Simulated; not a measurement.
Two members of one family (Series (Me2GaX)2), computed with an electronic-structure code in the gas phase; def2 core potentials for Te, no spin–orbit coupling. The two geometries come from different levels. Binding counts from free atoms in the multiplicity of their measured ground term, without zero-point energy. A dash marks a value that wasn't run or was left out as unsound. The structures are stationary points that may keep the symmetry of their start. Remarks come from the PBE and PBE0 runs and from stability tests at other levels; not every state was tested. HOMO above LUMO (over both spins in singlets and doublets, within one spin in higher multiplets; at PBE or PBE0), or a gap under 0.15 eV within one spin, warns that the state may not be the lowest or that an electron is smeared out.

First: (Me2Ga-mu-SMe)2 (singlet, charge 0, PBE-D4/def2-SVP geometry).

Cartesian coordinates in Å:
```
Ga 0.673 0.475 1.433
C -0.575 0.785 2.943
C 2.648 0.655 1.417
S 0.110 -1.702 0.501
C 1.736 -2.356 -0.045
Ga -0.670 -0.460 -1.440
C -2.643 -0.657 -1.480
C 0.625 -0.750 -2.914
S -0.149 1.716 -0.489
C -1.788 2.322 0.078
H -0.215 0.244 3.842
H -0.640 1.864 3.196
H -1.596 0.419 2.714
H 3.057 0.596 0.389
H 2.937 1.638 1.842
H 3.129 -0.137 2.028
H 1.560 -3.211 -0.725
H 2.332 -1.587 -0.571
H 2.292 -2.706 0.844
H -3.114 0.121 -2.114
H -2.910 -1.649 -1.900
H -3.082 -0.591 -0.464
H 0.697 -1.822 -3.185
H 0.298 -0.191 -3.815
H 1.639 -0.391 -2.645
H -2.368 2.649 -0.805
H -2.351 1.539 0.617
H -1.630 3.187 0.750
```

| level | HOMO (eV) | LUMO (eV) | gap (eV) | vertical IE (eV) | binding per atom (eV) |
| --- | --- | --- | --- | --- | --- |
| PBE-D4/def2-SVP | -5.76 | -0.55 | 5.20 | 8.04 | 3.80 |
| PBE-D4/def2-TZVP | -5.85 | -0.91 | 4.95 | – | 3.78 |
| r2SCAN-D4/def2-TZVP | -6.11 | -0.66 | 5.45 | – | 3.75 |
| PBE0-D4/def2-SVP | -6.97 | 0.27 | 7.24 | 8.55 | 3.77 |
| PBE0-D4/def2-TZVP | -7.01 | -0.07 | 6.94 | – | 3.75 |

Remarks: gap within one spin near zero at PBE or PBE0 (+1 doublet).

Second: (Me2Ga-mu-TeMe)2 (singlet, charge 0, PBE0-D4/def2-SVP geometry).

```xyz
28

Ga   -0.919   -1.439   -0.769
C     0.232   -3.047   -0.746
C    -2.769   -1.308   -1.452
Te   -1.016   -0.402    1.752
C     0.964   -0.987    2.407
Ga   -0.317    1.816    0.326
C     1.281    2.627    1.162
C    -2.024    2.716   -0.101
Te    0.468    0.575   -1.968
C     2.410   -0.031   -1.232
H     0.312   -3.457   -1.766
H     1.250   -2.836   -0.388
H    -0.207   -3.822   -0.098
H    -3.426   -2.008   -0.912
H    -3.181   -0.294   -1.334
H    -2.800   -1.565   -2.522
H     0.883   -1.332    3.444
H     1.331   -1.801    1.771
H     1.634   -0.121    2.353
H     1.599    3.504    0.576
H     1.049    2.964    2.185
H     2.133    1.932    1.214
H    -2.746    2.030   -0.570
H    -2.482    3.120    0.814
H    -1.850    3.553   -0.796
H     2.776   -0.854   -1.859
H     3.089    0.828   -1.300
H     2.324   -0.361   -0.190
```

Problem. Estimate how these quantities change from the first to the second (second minus first).

Solution. 
```
              level  Δ HOMO (eV)  Δ LUMO (eV)  Δ gap (eV)  Δ vertical IE (eV)  Δ binding per atom (eV)
    PBE-D4/def2-SVP         0.40        -0.77       -1.17               -0.56                    -0.11
   PBE-D4/def2-TZVP         0.41        -0.68       -1.09                   –                    -0.10
r2SCAN-D4/def2-TZVP         0.43        -0.76       -1.19                   –                    -0.11
   PBE0-D4/def2-SVP         0.56        -0.84       -1.40               -0.66                    -0.11
  PBE0-D4/def2-TZVP         0.56        -0.76       -1.32                   –                    -0.10
```

Remarks: gap within one spin near zero at PBE or PBE0 (+1 doublet).

Wall-clock times with 28 atoms in the input: PBE-D4/def2-TZVP single point (2 runs), 15 to 18 s each; PBE-D4/def2-SVP single point (6 runs), 7.5 to 47 s each; PBE-D4/def2-SVP relaxation, 29 s; r2SCAN-D4/def2-TZVP single point (2 runs), 28 to 33 s each; PBE0-D4/def2-TZVP single point (2 runs), 39 to 44 s each; PBE0-D4/def2-SVP single point (7 runs), 14 to 95 s each; PBE0-D4/def2-SVP relaxation, 2.5 min. They ran on 4 threads of Arm Neoverse V1 or Arm Neoverse V2. Launch command: `dft run in.yaml --threads 4 --pin off --events-out ev --progress --plain --max-ram 6963MiB`. This isn't a like-for-like benchmark. The hosts were shared, so the times are rough. The program was a development build.
